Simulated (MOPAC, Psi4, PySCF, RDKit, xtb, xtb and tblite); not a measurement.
Two geometries of SMILES CCc1ccccc1N, relaxed at GFN2-xTB with one dihedral held; other torsions can differ between them too.

Structure A

```
20

C      2.4585     0.2763    -0.4283
C      1.5633     0.1694     0.8080
C      0.1060     0.1314     0.4254
C     -0.4152    -1.0349    -0.1146
C     -1.7376    -1.1301    -0.5083
C     -2.5659    -0.0304    -0.3675
C     -2.0619     1.1482     0.1431
C     -0.7255     1.2554     0.5301
N     -0.2740     2.4493     1.0744
H      2.2446     1.1895    -0.9813
H      2.2869    -0.5667    -1.0927
H      3.5080     0.2844    -0.1412
H      1.8094    -0.7559     1.3356
H      1.7673     0.9934     1.4923
H      0.2319    -1.8961    -0.2094
H     -2.1178    -2.0532    -0.9191
H     -3.6031    -0.0863    -0.6641
H     -2.7036     2.0134     0.2424
H     -0.8761     3.2401     0.9057
H      0.7022     2.6579     0.9435
```

Structure B

```
20

C     -2.4372     0.0428    -0.4168
C     -1.5524     0.1060     0.8293
C     -0.1042     0.2589     0.4485
C      0.4282     1.5308     0.3013
C      1.7380     1.7323    -0.0949
C      2.5412     0.6368    -0.3597
C      2.0291    -0.6379    -0.2325
C      0.7053    -0.8488     0.1558
N      0.2067    -2.1405     0.1689
H     -2.3213     0.9516    -1.0023
H     -2.1527    -0.8026    -1.0393
H     -3.4842    -0.0624    -0.1396
H     -1.7102    -0.7890     1.4369
H     -1.8531     0.9650     1.4342
H     -0.2008     2.3840     0.5152
H      2.1275     2.7340    -0.1960
H      3.5681     0.7742    -0.6656
H      2.6516    -1.4964    -0.4457
H      0.9025    -2.8675     0.2256
H     -0.6017    -2.3060     0.7461
```

Problem. Which is lower in energy at the level B3LYP-D3(BJ)/def2-SVP // GFN2-xTB (Psi4), and by how much?

Solution. B is lower, by 0.84 kcal/mol (dihedral C1–C2–C3–C4: 75° in A, 90° in B).

E(B) − E(A) in kcal/mol at the other levels, on the same two geometries: GFN2-xTB (xtb and tblite) -0.58; MMFF94 // GFN2-xTB (RDKit) -0.12; B3LYP/def2-SVP // GFN2-xTB (Psi4) -0.75; PBE/def2-SVP // GFN2-xTB (Psi4) -0.81; PBE-D3(BJ)/def2-SVP // GFN2-xTB (Psi4) -0.87; UFF // GFN2-xTB (RDKit) 0.08; PM7, restricted, heats of formation // GFN2-xTB (MOPAC) -0.24; PM3, restricted, heats of formation // GFN2-xTB (MOPAC) -0.15; GFN1-xTB // GFN2-xTB (xtb) -0.29; restricted B3LYP/6-31G*, spherical d, density fitting // GFN2-xTB (PySCF) -0.62; restricted Hartree-Fock/6-31G*, spherical d, density fitting // GFN2-xTB (PySCF) -0.52; restricted B3LYP/3-21G, density fitting // GFN2-xTB (PySCF) -1.00; restricted MP2 (frozen core)/6-31G*, spherical d // GFN2-xTB (PySCF) -0.62.
